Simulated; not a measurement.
Reactions of GaH4NO, SMILES `[NH2][GaH][OH]`.

Calculated with an electronic-structure code (gas phase, PBE0-D4/def2-TZVP geometries, no zero-point term in ΔE). CCSD(T)/CBS is the MP2 limit (def2-TZVPP, def2-QZVPP) plus CCSD(T) − MP2 in def2-TZVPP, frozen cores. This one scheme is used for every species. Functionals use def2-TZVPP. Elements past krypton have def2 core potentials. For Ga, Li, Sn outer-core shells are correlated without core-valence functions, which leaves a few kJ/mol of doubt a bond. Scalar relativity is left out up to krypton. Each species was taken in one conformer, which may not be the lowest.

```
                                                                            reaction  CCSD(T)/CBS(def2) (kJ/mol)
`[NH2][GaH][OH]` + `O=C[SiH2][SiH2][AlH2]` → `[NH2][GaH][SiH2]C=O` + `O[SiH2][AlH2]`                         -20
         `[NH2][GaH][OH]` + `[F][Ga]([F])[F]` → `[OH][GaH][F]` + `[NH2][Ga]([F])[F]`                         -26
 `[NH2][GaH][OH]` + `[CH3][Al]([SH])[Cl]` → `[OH][GaH][Cl]` + `[CH3][Al]([NH2])[SH]`                           ?
        `[NH2][GaH][OH]` + `NC(N)=C[SiH3]` → `[NH2][Ga]([NH2])[OH]` + `N/C=C/[SiH3]`                           ?
                                   `[NH2][GaH][OH]` + `BNC` → `[NH2][GaH2]` + `CNBO`                         -48
     `[NH2][GaH][OH]` + `O[SiH2][SiH2][SnH3]` → `O[SiH2][GaH][OH]` + `N[SiH2][SnH3]`                           0
                 `[NH2][GaH][OH]` + `[Li][O]C` → `[CH3][Ga]([NH2])[OH]` + `[Li][OH]`                         -99
              `[NH2][GaH][OH]` + `CC(C)O[SiH3]` → `[CH3][GaH][NH2]` + `CC(O)O[SiH3]`                           ?
       `[NH2][GaH][OH]` + `[CH3][AlH][CH]=N` → `N=[CH][GaH][NH2]` + `[CH3][AlH][OH]`                         -79
                                    `[NH2][GaH][OH]` + CH₄ → `[CH3][GaH][NH2]` + H₂O                          69
```

Problem. Fill in the missing values. (Best estimate.)

Solution. The calculation gave: `[NH2][GaH][OH]` + `[CH3][Al]([SH])[Cl]` → `[OH][GaH][Cl]` + `[CH3][Al]([NH2])[SH]`: -3.3 kJ/mol; `[NH2][GaH][OH]` + `NC(N)=C[SiH3]` → `[NH2][Ga]([NH2])[OH]` + `N/C=C/[SiH3]`: -61.4 kJ/mol; `[NH2][GaH][OH]` + `CC(C)O[SiH3]` → `[CH3][GaH][NH2]` + `CC(O)O[SiH3]`: +83.9 kJ/mol.

Largest T1 diagnostic: 0.016, for `[NH2][GaH][SiH2]C=O`.

Wall times of runs on species here (3 to 15 atoms): PBE0-D4/def2-TZVPP single point (30 runs), 0.2 to 4.9 s each on 2 to 4 threads; MP2/def2-QZVPP single point (22 runs), 3.3 to 41 s each on 2 to 4 threads; PBE0-D4/def2-TZVP relaxation (30 runs), 0.8 s to 3.3 min each on 2 to 4 threads, plus one NVIDIA H100 GPU for 2 of the runs; PBE0-D4/def2-TZVP vibrational analysis (26 runs), 0.8 s to 4.1 min each on 2 to 4 threads, plus one NVIDIA H100 GPU for 2 of the runs. They ran on various AMD EPYC, Arm Neoverse and Intel Xeon processors (where recorded). Some hosts and some GPUs were shared with other jobs. The program was a development build.
